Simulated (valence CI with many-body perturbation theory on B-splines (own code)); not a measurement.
## Energy levels of Rf⁷³⁺

Level of theory: relativistic CI+MBPT: three valence electrons over a frozen Dirac-Fock core [Ar] 3d10, a basis of 11 s, 11 p, 10 d, 8 f, 5 g, 2 h functions for each j, with the one-electron correlation potential Σ1 (screened to all orders), the two-electron term Σ2, the three-electron term Σ3, Breit, model QED; selected single and double excitations, second order for the rest, scaled by the run's own slope (own B-spline code, finite nucleus).

The last digits are not significant, and no measured levels were compared; by estimate large intervals hold to a few tenths of a per cent, small ones and those within an open d or f shell to about a per cent.

Levels 46 to 90 of 193, with energies above the lowest level, (4s^2 4p1/2) J=1/2. "Leading %" is the weight of the configuration and term that name the level; weights of strongly mixed levels are sums over their largest components and can fall short, so below about 35 % the name and the second component can differ from the true leading terms, or belong to a minority configuration. In the jj column 3d3/2^4 stands for four electrons in 3d with j = 3/2. Lifetimes count E1, E2, E3, M1 and M2 decay at the calculated energies, and are blank where another channel may lead or the interval is too uncertain; long ones can be off by a factor of two.

```csv
No.,Configuration,Term,J,E (× 10³ cm⁻¹),Leading %,Lifetime,Leading jj
46,4s 4p 4d,4F°,9/2,14444,100,600 ps,4s 4p3/2 4d5/2 (100 %)
47,4s 4p 4d,2D°,5/2,14590,45,270 fs,4s 4p3/2 4d5/2 (99 %)
48,4s 4p 4d,2F°,7/2,14654,52,328 fs,4s 4p3/2 4d5/2 (98 %)
49,4s 4p 4d,2D°,3/2,14673,45,306 fs,4s 4p3/2 4d5/2 (97 %)
50,4s 4p 4d,2F°,7/2,14756,64,69.2 fs,4s 4p3/2 4d5/2 (100 %)
51,4s 4p 4d,2P°,1/2,14815,83,411 fs,4s 4p3/2 4d5/2 (98 %)
52,4s 4p 4d,2P°,3/2,14865,73,66.0 fs,4s 4p3/2 4d5/2 (99 %)
53,4s 4p 4d,2D°,5/2,14905,61,64.3 fs,4s 4p3/2 4d5/2 (98 %)
54,4p2 4d,2F,5/2,15082,48,123 fs,4p1/2 4p3/2 4d3/2 (97 %)
55,4p2 4d,4F,3/2,15114,42,89.5 fs,4p1/2 4p3/2 4d3/2 (99 %)
56,4p2 4d,4D,1/2,15119,81,88.6 fs,4p1/2 4p3/2 4d3/2 (100 %)
57,4p2 4d,2G,7/2,15171,56,91.7 fs,4p1/2 4p3/2 4d3/2 (98 %)
58,4p2 4d,2D,3/2,15337,41,37.1 fs,4p1/2 4p3/2 4d3/2 (96 %)
59,4p2 4d,2D,5/2,15349,36,39.7 fs,4p1/2 4p3/2 4d3/2 (95 %)
60,4p2 4d,2P,1/2,15360,38,42.5 fs,4p1/2 4p3/2 4d3/2 (95 %)
61,4s 4d2,4F,3/2,15824,73,33.8 fs,4s 4d3/2^2 (96 %)
62,4s 4d2,4F,5/2,15912,38,29.7 fs,4s 4d3/2^2 (93 %)
63,4s 4d2,4P,1/2,16000,50,31.2 fs,4s 4d3/2^2 (94 %)
64,4p2 4d,4D,7/2,16072,49,95.8 fs,4p1/2 4p3/2 4d5/2 (99 %)
65,4p2 4d,2G,9/2,16112,63,150 fs,4p1/2 4p3/2 4d5/2 (94 %)
66,4p2 4d,2P,3/2,16156,50,98.6 fs,4p1/2 4p3/2 4d5/2 (98 %)
67,4p2 4d,2D,5/2,16173,39,103 fs,4p1/2 4p3/2 4d5/2 (95 %)
68,4p2 4d,4P,5/2,16288,44,84.6 fs,4p1/2 4p3/2 4d5/2 (97 %)
69,4p2 4d,2F,7/2,16293,63,110 fs,4p1/2 4p3/2 4d5/2 (93 %)
70,4p2 4d,2D,3/2,16343,59,95.1 fs,4p1/2 4p3/2 4d5/2 (96 %)
71,4p2 4d,2P,1/2,16345,52,119 fs,4p1/2 4p3/2 4d5/2 (95 %)
72,4s 4d2,4F,7/2,16709,45,108 fs,4s 4d3/2 4d5/2 (58 %)
73,4s 4d2,4F,5/2,16737,33,99.9 fs,4s 4d3/2 4d5/2 (63 %)
74,4s 4d2,2G,9/2,16752,36,103 fs,4s 4p3/2 4f5/2 (49 %)
75,4s 4d2,4P,3/2,16792,59,82.2 fs,4s 4d3/2 4d5/2 (77 %)
76,4s 4d2,2G,7/2,16842,34,61.5 fs,4s 4d3/2 4d5/2 (71 %)
77,4s 4p 4f,4D,3/2,16846,42,153 fs,4s 4p3/2 4f5/2 (67 %)
78,4s 4p 4f,4F,5/2,16855,27,116 fs,4s 4p3/2 4f5/2 (57 %)
79,4s 4p 4f,4D,1/2,16865,99,798 fs,4s 4p3/2 4f5/2 (99 %)
80,4s 4p 4f,4F,7/2,16866,28,119 fs,4s 4p3/2 4f5/2 (61 %)
81,4s 4d2,2F,5/2,16904,48,57.9 fs,4s 4d3/2 4d5/2 (75 %)
82,4s 4d2,2P,3/2,16950,37,61.4 fs,4s 4d3/2 4d5/2 (76 %)
83,4s 4d2,2G,9/2,16978,30,109 fs,4s 4d3/2 4d5/2 (40 %)
84,4s 4d2,2P,1/2,16990,64,49.7 fs,4s 4d3/2 4d5/2 (93 %)
85,4s 4p 4f,2F,5/2,17034,52,65.7 fs,4s 4p3/2 4f5/2 (78 %)
86,4s 4p 4f,2D,3/2,17091,65,60.9 fs,4s 4p3/2 4f5/2 (91 %)
87,4s 4p 4f,4G,11/2,17099,100,1.52 ps,4s 4p3/2 4f7/2 (100 %)
88,4s 4p 4f,2F,7/2,17112,37,134 fs,4s 4p3/2 4f7/2 (55 %)
89,4s 4p 4f,2G,9/2,17150,45,549 fs,4s 4p3/2 4f7/2 (76 %)
90,4s 4p 4f,4D,7/2,17165,20,104 fs,4s 4p3/2 4f7/2 (46 %)
```

Cost: the calculation behind this took 97 s on one thread of Arm Neoverse V2. The host was shared with other jobs.
